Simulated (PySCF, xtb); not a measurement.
**Two isomers of C2H4BCl**

Structure X is `BC(=C)Cl`, a singlet and structure Y is `B/C=C\Cl`, a singlet. Both are isolated molecules in the gas phase, relaxed with PBE0-D3(BJ)/def2-SVP; the shapes shown needn't be the lowest conformers.

X (Å):

```xyz
8

C    -0.2111    0.3732    1.4283
C    -0.6179   -0.4820    2.3845
B    -1.2119    1.2065    0.5964
Cl    1.4995    0.5511    1.1203
H    -0.8424    1.9790   -0.2511
H    -2.3890    1.0588    0.8256
H    -1.6881   -0.5936    2.5762
H     0.0794   -1.0751    2.9839
```

Y (Å):

```yaml
atoms:
  - { symbol: C, position_ang: [-0.8776, -0.0056, 1.8036] }
  - { symbol: C, position_ang: [0.4650, -0.0833, 1.7190] }
  - { symbol: B, position_ang: [-1.7864, 0.9596, 1.0204] }
  - { symbol: Cl, position_ang: [1.4650, 0.8827, 0.7149] }
  - { symbol: H, position_ang: [-1.3181, 1.7544, 0.2428] }
  - { symbol: H, position_ang: [-2.9832, 0.9230, 1.1843] }
  - { symbol: H, position_ang: [-1.3090, -0.7227, 2.5123] }
  - { symbol: H, position_ang: [1.0562, -0.7955, 2.3046] }
```

Problem. Estimate which is lower in electronic energy at CCSD(T)/def2-SVP + ΔMP2/def2-TZVPP, and by roughly how much.

Solution. CCSD(T)/def2-SVP + ΔMP2/def2-TZVPP gives E(Y) − E(X) = +0.043 eV, slightly favouring structure X, which is too small a margin to settle the true order.

The same difference at several levels:

| level | geometry | E(Y) − E(X) (eV) | departure from the last row (eV) | job, with rough time for the two |
| --- | --- | --- | --- | --- |
| GFN2-xTB | GFN2-xTB | +0.003 | −0.040 | optimisation |
| HF/STO-3G | GFN2-xTB | +0.129 | +0.086 | single point, 2.5 s |
| r2SCAN-D4/def2-SVP | GFN2-xTB | −0.043 | −0.085 | single point, 18 s |
| PBE0-D3(BJ)/def2-SVP | PBE0-D3(BJ)/def2-SVP | −0.028 | −0.070 | optimisation, 93 s |
| HF/def2-SVP | PBE0-D3(BJ)/def2-SVP | +0.047 | +0.004 | part of the CCSD(T) run |
| MP2/def2-SVP | PBE0-D3(BJ)/def2-SVP | −0.007 | −0.049 | part of the CCSD(T) run |
| CCSD(T)/def2-SVP | PBE0-D3(BJ)/def2-SVP | +0.014 | −0.028 | single point |
| CCSD(T)/def2-SVP + ΔMP2/def2-TZVPP | PBE0-D3(BJ)/def2-SVP | +0.043 |  | single point, 54 s |

As drawn, both hold the same kinds of bond in the same numbers.

The largest departure from CCSD(T)/def2-SVP + ΔMP2/def2-TZVPP is that of HF/STO-3G, 0.086 eV. The last row adds to CCSD(T) the change of the MP2 difference between the two basis sets, here +0.028 eV.

With thermal terms from frequencies at re-optimised GFN2-xTB minima (ideal gas, soft modes damped towards free rotors, one conformer each, 298.15 K, 1 atm): on the last row, ΔE + ΔZPE = +0.047, ΔH = +0.050, ΔG = +0.033 eV.

The correlated steps freeze 8 core orbitals. Run with PySCF 2.14.0, xtb 6.7.1; the last row on 2 threads of Intel(R) Xeon(R) Platinum 8259CL CPU @ 2.50GHz (Skylake/Cascade Lake) on a shared host.
